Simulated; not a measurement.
AlMe2(k2-BH4) (C2H10AlB). Total charge 0; singlet. Geometry B3LYP-D4/def2-SVP, basis def2-TZVP.

```
run  HOMO (eV)  LUMO (eV)
  A      -7.05      -0.87
  B      -6.79      -1.23
  C      -7.12      -0.97
  D      -6.67      -1.08
  E      -8.07      -0.40
```

Task: The runs used B97M-V, BLYP, PBE, PBE0, r2SCAN. Estimate which is which.

Result: A r2SCAN (0 % exact exchange); B PBE (0 % exact exchange); C B97M-V (0 % exact exchange); D BLYP (0 % exact exchange); E PBE0 (25 % exact exchange). Exact exchange lowers occupied and raises empty levels; among semilocal functionals meta-GGAs tend to open the gap a little, and such runs are hard to tell apart. The gap grows from 5.56 eV (PBE) to 7.67 eV (PBE0).

Run times: 5 timed runs behind this (inputs of 14 atoms) needed 3.1 to 12 s of wall time each (median 3.5 s), on 2 threads of Arm Neoverse V1. The hosts were shared with other jobs. The program was a development build.
